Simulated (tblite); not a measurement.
C6H18Al2, singlet, at a GFN2-xTB geometry (such geometries of metal compounds can be far from the true shape); GFN1-xTB (tblite).

Here is a job for tblite.
```
$ tblite run mol.xyz --method gfn1 --charge 0 --spin 0 --spin-polarized --json tblite.json --no-restart

# file mol.xyz
26

Al     1.30599286    -0.08017043     0.01531952
Al    -1.30736657     0.08023569     0.00588035
C      0.00057268     1.71120232    -0.42557750
H      0.86744926     2.19976684     0.04693203
H     -0.82879450     2.41348977    -0.24263671
H      0.18047921     1.76550910    -1.50893771
C      1.89649840     0.01391851     1.91168288
H      1.99810478    -0.96473637     2.39113939
H      1.23044911     0.59948281     2.55325096
H      2.88311713     0.48529869     1.98551552
C      2.64066906    -0.01671190    -1.46120642
H      3.37124156    -0.82816706    -1.36730248
H      3.23062863     0.90714505    -1.45569230
H      2.22105639    -0.10462188    -2.46943529
C      0.00123207    -1.70726679    -0.44013061
H     -0.86805000    -2.19964010     0.02397886
H      0.82957574    -2.41122777    -0.25911420
H     -0.17327223    -1.75234429    -1.52479733
C     -1.90585777    -0.03170777     1.89851792
H     -2.87645765    -0.53576786     1.96889671
H     -2.04230282     0.94360784     2.37617745
H     -1.22317578    -0.59380582     2.54360432
C     -2.63190575     0.03050754    -1.48011790
H     -3.22091924    -0.89390715    -1.48852803
H     -2.20460380     0.12908879    -2.48414934
H     -3.36391944     0.84032987    -1.38351006
```

**Question.** Write the output that tblite gives for this input, abridged.

**Answer.** 
```
xTB calculator
 | screened Coulomb repulsion
 | Coulomb electrostatics
 |  * isotropic Klopman-Ohno-Mataga-Nishimoto electrostatics
 |  * onsite third-order electrostatics
 | DFT-D3(BJ) dispersion correction
 | Interactions (1)
 | [1] spin polarization

halogen bonding energy    0.0000000000000E+00 Eh
repulsion energy          3.1804995596765E-01 Eh
dispersion energy        -1.2133716298320E-02 Eh
interaction energy        0.0000000000000E+00 Eh
number of electrons       4.8000000000000E+01 e
integral cutoff           4.0000000000000E+01 bohr

------------------------------------------------------------
  cycle        total energy    energy error   density error
------------------------------------------------------------
      1     -24.84975687795  -2.5155673E+01   4.0044129E-01
      2     -24.87246073634  -2.2703858E-02   2.2807833E-01
      3     -24.87227883803   1.8189831E-04   2.2346887E-02
      4     -24.87310920816  -8.3037013E-04   2.4947442E-03
      5     -24.87317812368  -6.8915525E-05   7.0739686E-04
      6     -24.87318172773  -3.6040484E-06   1.6881769E-04
      7     -24.87318196800  -2.4026647E-07   1.9989165E-05
------------------------------------------------------------

electronic energy        -2.5179098207667E+01 Eh
total energy             -2.4873181967997E+01 Eh

Post processing:
 | Mayer-Wiberg bond orders

[Info] JSON dump of results written to 'tblite.json'
```
